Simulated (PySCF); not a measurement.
H6Al2O4, singlet, at the geometry of the source list.

Input for PySCF:
```python
from pyscf import gto, scf, dft

mol = gto.M(
    atom='''
Al    1.266300   -0.061900   -0.022200
Al   -1.271500    0.060800    0.027000
H    -0.057300    1.227500    0.023900
O     2.015800   -0.002900    1.430800
H     2.377700    0.039300    2.300900
O     1.953600    0.017400   -1.505100
H     2.259000    0.035900   -2.398000
H     0.053000   -1.223800   -0.006600
O    -1.977700   -0.035400    1.499800
H    -2.267600   -0.076500    2.397300
O    -2.010000    0.016000   -1.432300
H    -2.341300    0.003600   -2.315500
''',
    basis='sto-3g',
    charge=0,
    spin=0,
    verbose=5,
)

mf = dft.RKS(mol)
mf.xc = 'camb3lyp'
mf.kernel()
```

Problem. What is the computed number of basis functions (CAMB3LYP/STO-3G (PySCF))?

Solution. 44

Problem. Give the HOMO-LUMO gap at the level CAMB3LYP/STO-3G.

Solution. 10.45 eV

Problem. What nuclear repulsion energy does CAMB3LYP/STO-3G give?

Solution. 361.3286 Eh

Problem. Estimate the Mulliken (on the basis functions themselves) charges in atom order that CAMB3LYP/STO-3G returns for this input.

Solution. Al1 1.01, Al2 1.01, H3 -0.30, O4 -0.56, H5 0.20, O6 -0.56, H7 0.20, H8 -0.30, O9 -0.55, H10 0.20, O11 -0.56, H12 0.20

Problem. Estimate the total energy that CAMB3LYP/STO-3G returns for this input.

Solution. -779.1080 Eh
